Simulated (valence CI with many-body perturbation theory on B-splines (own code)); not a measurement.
## Hyperfine factors and g values of Bk66+

Computed by valence CI with perturbative core correlation (CI+MBPT): three valence electrons over a frozen Dirac-Fock core [Ar] 3d10, a basis of 11 s, 11 p, 10 d, 8 f, 5 g, 2 h functions for each j, with the one-electron correlation potential Σ1 (screened to all orders), the two-electron term Σ2, the three-electron term Σ3, Breit, model QED; selected single and double excitations, second order for the rest, scaled by the run's own slope (own B-spline code, finite nucleus).

The last digits are not significant, and no measured levels were compared; by estimate large intervals hold to a few tenths of a per cent, small ones and those within an open d or f shell to about a per cent.

A/g_I is the dipole constant over the nuclear g factor μ/I (μ in nuclear magnetons, uniformly magnetised nucleus), B/Q the quadrupole constant per barn. Both hold the static response of the core; the bare values leave it out. Large factors of s and p1/2 electrons are usually good to 5 to 10 %; those of open d and f shells near neutrality can be off by tens of per cent, and small factors of p3/2, d and f electrons come from cancelling terms and can be off by a factor of two or in sign, in half-filled shells by more. B is blank for J = 1/2, where it vanishes, and for nearly pure S terms. Energies count from the lowest level.

Levels are named by their leading jj configuration (3d3/2^4 stands for four electrons in 3d with j = 3/2), which in mixed levels can hold well under half, so a name can repeat and another be missing. Letters in brackets count levels of one name in rising energy.

```csv
Level,E (eV),g,A/g_I (MHz),A/g_I bare,B/Q (MHz/b),B/Q bare
(4s^2 4p1/2) J=1/2,0.0,0.651,2800000,2740000,,
(4s 4p1/2^2) J=1/2,163.3,2.060,7640000,7440000,,
(4s^2 4p3/2) J=3/2,422.6,1.324,176000,170000,386000,377000
(4s 4p1/2 4p3/2) J=3/2 [a],564.7,1.625,1560000,1520000,315000,308000
(4s 4p1/2 4p3/2) J=5/2,577.7,1.332,2190000,2130000,335000,327000
(4s 4p1/2 4p3/2) J=3/2 [b],594.6,1.008,160000,155000,191000,187000
(4s 4p1/2 4p3/2) J=1/2,597.3,1.291,-3160000,-3080000,,
(4s^2 4d3/2) J=3/2,670.5,0.801,66400,67400,72100,71500
(4s^2 4d5/2) J=5/2,752.5,1.194,52500,52700,70900,69900
(4p1/2^2 4p3/2) J=3/2,756.9,1.311,197000,191000,364000,355000
(4s 4p1/2 4d3/2) J=3/2 [a],800.0,0.511,-638000,-620000,71600,70700
(4s 4p1/2 4d3/2) J=5/2,812.5,1.016,2130000,2070000,45400,45500
(4s 4p1/2 4d3/2) J=1/2,831.6,0.418,-3330000,-3240000,,
(4s 4p1/2 4d3/2) J=3/2 [b],835.3,1.248,2080000,2030000,48000,47200
(4s 4p1/2 4d5/2) J=5/2 [a],896.4,1.358,704000,688000,69500,68500
(4s 4p1/2 4d5/2) J=7/2,906.5,1.233,1500000,1470000,31600,31600
(4s 4p1/2 4d5/2) J=5/2 [b],915.1,1.032,-19700,-16800,75000,73700
(4s 4p1/2 4d5/2) J=3/2,917.5,1.114,-1950000,-1900000,35400,35100
(4p1/2^2 4d3/2) J=3/2,987.4,0.782,89100,87300,71300,70700
(4s 4p3/2^2) J=5/2,994.5,1.444,1680000,1630000,56500,55200
(4s^2 4f5/2) J=5/2,1004.2,0.849,13200,15200,24300,22100
(4s 4p3/2^2) J=1/2,1019.3,1.952,7680000,7480000,,
(4s 4p3/2^2) J=3/2,1023.8,1.192,-1320000,-1290000,-44400,-43500
(4s^2 4f7/2) J=7/2,1031.2,1.136,25900,26800,24600,21000
(4p1/2^2 4d5/2) J=5/2,1081.7,1.188,2220,5830,59200,58400
(4s 4p1/2 4f5/2) J=5/2 [a],1146.9,0.703,-447000,-433000,21200,19000
(4s 4p1/2 4f5/2) J=7/2,1157.3,0.995,1470000,1430000,-10100,-11500
(4s 4p1/2 4f5/2) J=5/2 [b],1164.0,1.060,1030000,1000000,44000,41800
(4s 4p1/2 4f5/2) J=3/2,1164.7,0.646,-2050000,-2000000,85.6,-844
(4p1/2 4p3/2^2) J=3/2,1173.3,1.445,-325000,-317000,15400,15100
(4p1/2 4p3/2^2) J=5/2,1175.1,1.181,738000,718000,13900,13600
(4s 4p1/2 4f7/2) J=7/2 [a],1176.1,1.220,346000,339000,17200,13800
(4s 4p1/2 4f7/2) J=9/2,1186.8,1.181,1170000,1140000,-21600,-24100
(4p1/2 4p3/2^2) J=1/2,1187.0,0.656,2820000,2740000,,
(4s 4p1/2 4f7/2) J=7/2 [b],1190.4,1.054,40400,41400,50500,46700
(4s 4p1/2 4f7/2) J=5/2,1192.6,1.062,-1400000,-1360000,-718,-2930
(4s 4p3/2 4d3/2) J=3/2 [a],1235.2,1.280,840000,818000,-2570,-3180
(4s 4p3/2 4d3/2) J=1/2 [a],1235.5,2.225,3640000,3540000,,
(4s 4p3/2 4d3/2) J=5/2 [a],1236.0,1.228,1070000,1040000,152000,148000
(4s 4p3/2 4d3/2) J=7/2,1241.7,1.218,1200000,1170000,431000,421000
```

The run behind this needed 83 s (wall time) on one thread of Arm Neoverse V2. The host was shared with other jobs, which can slow a run.
